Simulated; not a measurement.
Values are calculated unless marked as measured or tabulated.
Excited configurations of Ac IV: one electron is placed in a higher orbital outside [Hg] 6p5. The ground configuration is [Rn]. Code: a radial shooting solver on a logarithmic mesh with Libxc functionals. Model: scalar-relativistic Kohn-Sham, PBEsol, spin-polarised, spherical densities, finite nucleus; open shells are filled with parallel spins first (spin-orbit coupling, left out, can overturn this in heavy ions); Fermi nuclear charge, rms radius 5.6697 fm. Excitation = E - E(ground); binding = E(ion) - E, where the ion is the core of charge +4; n* = 4/sqrt(2 binding) in atomic units, and the quantum defect is n - n*.

outer orbital  excitation (eV)  binding (eV)     n*  eigenvalue (eV)
5f                      19.787        26.875  2.846          -20.832
6d                      20.017        26.645  2.858          -22.663
6f                      33.677        12.985  4.094          -11.153
7s                      21.151        25.512  2.921          -22.646
7p                      26.770        19.892  3.308          -17.674
7d                      32.683        13.979  3.946          -12.370
7f                      38.035         8.627  5.023           -7.549

The Delta-SCF ionisation energy is 46.662 eV (NIST Atomic Spectra Database: 45 eV, semi-empirical). Self-interaction in the functional shifts the binding energies and quantum defects, so they are the method's values and not measured ones. Open shells are spherical and high-spin; term and fine-structure splittings are not resolved. Spin-orbit splitting is averaged out at the scalar-relativistic level.

Time and hardware: 9 timed runs behind this took 0.37 to 0.42 s of wall time each (median 0.41 s), on one thread (processor not recorded).
